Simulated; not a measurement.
Geometry optimisation, RKS PBE0-D4/def2-SVP.

Input:

```yaml
crystal:
  periodic: [false, false, false]
  atoms:
    - { symbol: B, position_ang: [-0.4084, 2.0885, 0.4079] }
    - { symbol: O, position_ang: [0.3216, 1.2515, -0.4702] }
    - { symbol: P, position_ang: [1.098, 0.1676, 0.604] }
    - { symbol: Si, position_ang: [0.2867, -1.6272, -0.2701] }
    - { symbol: O, position_ang: [-1.4411, -1.7221, 0.1608] }
    - { symbol: H, position_ang: [0.0093, 3.1615, 0.7875] }
    - { symbol: H, position_ang: [-1.5443, 1.8547, 0.6756] }
    - { symbol: H, position_ang: [2.3665, 0.0871, -0.2058] }
    - { symbol: H, position_ang: [0.9133, -2.8166, 0.2723] }
    - { symbol: H, position_ang: [0.329, -1.5769, -1.708] }
    - { symbol: H, position_ang: [-1.8653, -0.925, -0.2333] }
basis:
  gaussian: { orbitals: def2-SVP }
hamiltonian:
  xc: pbe0
  dispersion: d4
relax:
  f_tol: 0.015
  max_steps: 40
```

Command:

```bash
$ dft run input.yaml --threads 2 --pin off --max-ram 3072MiB --backend cpu --events-out ev --progress --plain --runs-dir out
```

**Question.** Where does it end, and by what steps?

**Answer.** The run ended unconverged. After 39 steps the energy has fallen by 1.124 eV; H8 moved furthest, 1.78 Å.

```
step  energy less start (eV)  largest force component (eV/Å)  accepted
   0                  0.0000                           3.721       yes
   2                 -0.4671                           0.681       yes
   4                 -0.5670                           0.596       yes
   6                 -0.7312                           1.300       yes
   8                 -0.9921                           0.307       yes
  10                 -1.0271                           0.254       yes
  12                 -1.0584                           0.130       yes
  14                 -1.0601                           0.033       yes
  16                 -1.0609                           0.164        no
  18                 -1.0633                           0.125       yes
  20                 -1.0631                           0.219        no
  22                 -1.0692                           0.153       yes
  24                 -1.0768                           0.327       yes
  26                 -1.0999                           0.105       yes
  28                 -1.1078                           0.169       yes
  30                 -1.1110                           0.304        no
  32                 -1.1187                           0.154       yes
  34                 -1.1216                           0.132       yes
  36                 -1.1236                           0.085       yes
  38                 -1.1242                           0.035       yes
  39                 -1.1244                           0.022       yes
```

```xyz
11
Properties=species:S:1:pos:R:3
B -0.487 2.074 0.912
O -0.264 1.025 0.090
P 1.305 0.343 -0.145
Si 0.404 -1.757 -0.228
O -1.097 -1.583 -0.915
H 0.432 2.604 1.501
H -1.636 2.439 1.019
H 1.287 0.442 -1.574
H 0.339 -2.282 1.169
H 1.251 -2.655 -1.061
H -1.469 -0.706 -0.747
```

Run time: 92 s on 2 threads of AMD EPYC 7B13 (Zen 3) (shared host), peak memory 0.26 GiB.
